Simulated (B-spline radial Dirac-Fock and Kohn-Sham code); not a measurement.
## Radiative decay of the 3p3/2 hole in Ra⁵⁺

System: Ra⁵⁺, configuration [Xe] 4f14 5d10 6s2 6p3.

Input file task.json (cfg lists n, l and occupation; rrms is the nuclear radius in fm):

```json
{"items": [{
  "Z": 88,
  "q": 5,
  "cfg": [[1, 0, 2], [2, 0, 2], [2, 1, 6], [3, 0, 2], [3, 1, 6], [3, 2, 10], [4, 0, 2], [4, 1, 6], [4, 2, 10], [4, 3, 14], [5, 0, 2], [5, 1, 6], [5, 2, 10], [6, 0, 2], [6, 1, 3]],
  "A": 226,
  "rrms": 5.7211,
  "do": ["binding", "quiet", "decay"],
  "holes": ["K", "L1", "L2", "L3", "M1", "M2", "M3", "M4", "M5", "N1", "N2", "N3", "N4", "N5", "N6", "N7"]
}]}
```

Launch: `python xray_run.py task.json out`

The computed values come from a B-spline atomic structure program: independent-particle radiative and Coulomb Auger rates from relativistic LDA hole-state orbitals, with Dirac-Fock energies.

```csv
line,multipole,energy (eV),rate (s⁻¹),share (%)
M3-M4,E1,541.2,2.24e+11,0.140
M3-M5,E1,683.9,4.31e+12,2.69
M3-N1,E1,2576.6,2.42e+13,15.1
M3-N2,E2,2727.8,7.69e+10,0.0479
M3-N3,E2,2907.0,6.46e+10,0.0403
M3-N4,E1,3150.5,1.19e+13,7.43
Mγ,E1,3183.8,9.05e+13,56.4
M3-N6,E2,3504.9,1.94e+11,0.121
M3-N7,E2,3512.9,1.15e+12,0.718
M3-O1,E1,3535.5,5.89e+12,3.67
M3-O4,E1,3721.1,2.35e+12,1.46
M3-O5,E1,3726.7,1.82e+13,11.3
M3-P1,E1,3765.6,1.29e+12,0.802
```

The listed lines hold 100.0 % of the radiative rate. The radiative width is 0.106 eV in the length form and 0.105 eV in the velocity form; the two differ because the transition energies are not eigenvalue differences of the potential that gave the orbitals.
